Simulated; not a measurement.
## Energy profile

The step: BNH₄O₂ ([NH2][B]([OH])[OH]) + CH₄ → CH₅BO₂ ([CH3][B]([OH])[OH]) + NH₃ (still joined by a long B–N bond); bonds formed: B1–C6, N2–H5; bonds broken: H5–C6; bonds weakened to dative contacts: B1–N2 (atoms numbered as in the saddle structure below).

B1  (0.024, -0.626, -0.040)
N2  (1.494, -0.096, -0.255)
O3  (-0.415, -1.266, -1.196)
O4  (-0.272, -1.234, 1.190)
H5  (0.590, 0.793, -0.152)
C6  (-0.777, 1.147, 0.036)
H7  (1.887, -0.307, -1.161)
H8  (2.149, -0.267, 0.494)
H9  (-1.232, -1.743, -1.038)
H10  (-0.229, -0.645, 1.942)
H11  (-0.674, 1.749, 0.945)
H12  (-1.762, 0.679, 0.068)
H13  (-0.783, 1.815, -0.833)
(Å)

Electronic energies by CCSD(T) at an estimated basis limit (MP2 extrapolated from triple and quadruple zeta, plus CCSD(T) − MP2 in triple zeta), on PBE0-D4/def2-TZVP structures; CH8BNO2, closed shell; no counterpoise correction. Program: an electronic-structure code. Basis: def2-TZVPP and def2-QZVPP. Cores are frozen in the correlated methods. Extrapolation: Hartree–Fock as exp(−7.88 √X), correlation as X^−2.97.

(1) Give the profile in kJ/mol, counted from the separated reactants. (Judge from chemistry; the value comes from the calculation.)

T1 diagnostic: at most 0.012.

Results:

(1) Computed:
```json
{"point": "separated: BNH4O2 (linked as [NH2][B]([OH])[OH]; B1, N2, O3, O4, H7, H8, H9, H10; singlet) + CH4 (H5, C6, H11, H12, H13; singlet)", "kJ/mol": "0.0"}
{"point": "start structure", "kJ/mol": "-6.9"}
{"point": "saddle", "kJ/mol": "272.7"}
{"point": "end structure", "kJ/mol": "81.5"}
{"point": "separated: CH5BO2 (linked as [CH3][B]([OH])[OH]; B1, O3, O4, C6, H9, H10, H11, H12, H13; singlet) + NH3 (N2, H5, H7, H8; singlet)", "kJ/mol": "85.6"}
```

For scale, one of the runs: CCSD(T)/def2-TZVPP, 267 basis functions, launched by `dft run in.yaml --threads 8 --pin off --events-out ev --progress --plain --max-ram 19148MiB`. Hardware: 8 CPU threads of a Oxide Virtual Turin-like, shared host. Wall time 2 min; peak host memory 7.4 GiB.
